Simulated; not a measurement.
The numbers below are computed, except where a source is named.
Task: Excited configurations of the lawrencium ion Lr14+: one electron is placed in a higher orbital outside [Hg] 5f8. The ground configuration is [Hg] 5f8 6p1. Code: a radial shooting solver on a logarithmic mesh with Libxc functionals. Model: scalar-relativistic Kohn-Sham, PBEsol, spin-polarised, spherical densities, point nucleus; open shells are filled with parallel spins first (spin-orbit coupling, left out, can overturn this in heavy ions). Excitation = E - E(ground); binding = E(ion) - E, where the ion is the core of charge +15; n* = 15/sqrt(2 binding) in atomic units. These energies are relativistic, and a one-electron ion of charge +15 with no core already has n* below n in this formula (scalar-relativistic equation, point nucleus: 6d 5.998, 6f 5.999, 7s 6.995, 7p 6.997, 7d 6.998, 7f 6.999). The quantum defect is therefore taken as that value minus n*, so that it holds no relativistic shift of the bare ion.

| outer orbital | excitation (eV) | binding (eV) | n* | quantum defect | eigenvalue (eV) | <r> (bohr) |
|---|---|---|---|---|---|---|
| 6d | 56.204 | 202.45 | 3.889 | 2.110 | -194.92 | 1.392 |
| 6f | 109.88 | 148.78 | 4.536 | 1.463 | -142.83 | 1.708 |
| 7p | 107.73 | 150.93 | 4.504 | 2.493 | -146.48 | 2.024 |
| 7d | 133.18 | 125.48 | 4.939 | 2.059 | -121.65 | 2.316 |
| 7f | 159.34 | 99.320 | 5.552 | 1.447 | -96.039 | 2.748 |

Estimate the row for 7s.

Result: excitation (eV) 83.370; binding (eV) 175.29; n* 4.179; quantum defect 2.816; eigenvalue (eV) -169.95; <r> (bohr) 1.794. The Delta-SCF ionisation energy is 258.66 eV (NIST Atomic Spectra Database: 290 eV, theoretical). Self-interaction in the functional shifts the binding energies and quantum defects, so they are the method's values and not measured ones. Open shells are spherical and high-spin; term and fine-structure splittings are not resolved. Spin-orbit splitting is averaged out at the scalar-relativistic level.

Cost: 8 timed runs behind this needed 0.37 to 0.81 s of wall time each (median 0.66 s), on one thread (processor not recorded).
